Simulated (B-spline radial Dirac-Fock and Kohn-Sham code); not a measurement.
**Ac¹⁷⁺: scattering cross sections and density moments**

System: actinium as Ac¹⁷⁺, configuration [Xe] 4f14 5d4.

Calculated with a radial finite-basis atomic code, using configuration-average Dirac-Fock orbitals.

```
Sum of ⟨r⟩                          : 24.38 bohr
Sum of ⟨r²⟩                         : 13.83 bohr²
Sum of ⟨1/r⟩                        : 728.94 per bohr
Langevin diamagnetic susceptibility : -11.0 × 10⁻⁶ cm³/mol
Lamb shielding (α²/3)Σ⟨1/r⟩         : 12940 ppm
```

Coherent scattering is the Thomson cross section weighted by f₀², without anomalous dispersion; incoherent scattering is Klein-Nishina weighted by S. The Lamb formula is the non-relativistic shielding expression. Electron correlation is left out.

| hν (keV) | coherent (b) | incoherent (b) | incoherent per electron (b) |
| --- | --- | --- | --- |
| 5 | 2817 | 3.480 | 0.0483 |
| 8.0478 | 2222 | 6.673 | 0.0927 |
| 17.4793 | 1107 | 14.46 | 0.201 |
| 20 | 945.0 | 15.96 | 0.222 |
| 30 | 561.3 | 20.57 | 0.286 |
| 50 | 272.6 | 25.56 | 0.355 |
| 200 | 26.72 | 26.39 | 0.366 |
| 500 | 4.949 | 20.12 | 0.279 |

Incoherent scattering overtakes coherent scattering between 200 and 500 keV.
